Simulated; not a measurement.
Reactions of `ClC[SiH2][GeH3]`.

Gas-phase electronic energies from the program, PBE0-D4/def2-TZVP geometries. CCSD(T)/CBS adds triple-zeta CCSD(T) − MP2 to the extrapolated MP2 energy (def2 sets, frozen cores). This one scheme is used for every species. Functionals use def2-TZVPP. def2 core potentials past Kr. For Ge, Te outer-core shells are correlated without core-valence functions, which leaves a few kJ/mol of doubt a bond. Scalar relativity is left out up to krypton. Each species was taken in one conformer, which may not be the lowest.

```
                                                                                       reaction  PBE-D4 (kcal/mol)  PBE0-D4 (kcal/mol)  B2PLYP (kcal/mol)  ωB97M-V (kcal/mol)
                                  `ClC[SiH2][GeH3]` + `O[SiH3]` → `O[SiH2][SiH2][GeH3]` + `CCl`               -5.8                -5.3               -2.7                -1.7
                                             `ClC[SiH2][GeH3]` + H₂Te → `ClC[SiH2][TeH]` + GeH₄              -10.5               -11.0              -11.6               -11.1
                                            `ClC[SiH2][GeH3]` + `CC` → `CCCCl` + `[SiH3][GeH3]`                5.1                 4.9                4.7                 5.0
                                    `ClC[SiH2][GeH3]` + `C=CCl` → `Cl/C=C/CCl` + `[SiH3][GeH3]`                3.8                 4.0                3.8                 5.0
                                      `ClC[SiH2][GeH3]` + `C=C=N` → `N=C=C[SiH2][GeH3]` + `CCl`               -7.5                -7.8               -8.3                -6.9
`ClC[SiH2][GeH3]` + `[SiH3][SiH2][SiH2][GeH3]` → `[SiH3][SiH2][SiH2][GeH2][SiH2][GeH3]` + `CCl`              -12.0               -11.9               -8.7                -9.3
                                                  `ClC[SiH2][GeH3]` + H₂S → `S[SiH2]CCl` + GeH₄               -9.3                -9.8              -11.2               -11.0
```

**Question.** Give the CCSD(T)/CBS values in the same order. (An estimate is asked.)

**Answer.** The calculation gave: -2.6, -11.9, 4.8, 4.9, -7.3, -10.5, -10.3 kcal/mol.

Largest T1 diagnostic: 0.015, for `C=C=N`.

Wall-clock times of runs on species here (3 to 20 atoms): PBE0-D4/def2-TZVPP single point (18 runs), 0.25 to 4.4 s each on 2 to 8 threads, plus one NVIDIA H100 GPU for one of the runs; B97M-V/def2-TZVPP single point (13 runs), 0.55 to 14 s each on 2 to 8 threads, plus one NVIDIA H100 GPU for one of the runs; PBE0-D4/def2-TZVP relaxation (18 runs), 0.6 to 83 s each on 2 to 8 threads, plus one NVIDIA H100 GPU for one of the runs; PBE0-D4/def2-TZVP vibrational analysis (12 runs), 1.5 s to 3.3 min each on 2 to 8 threads. They ran on various Arm Neoverse and Intel Xeon processors (where recorded). Some hosts and some GPUs were shared, so the times are rough. The program was a development build.
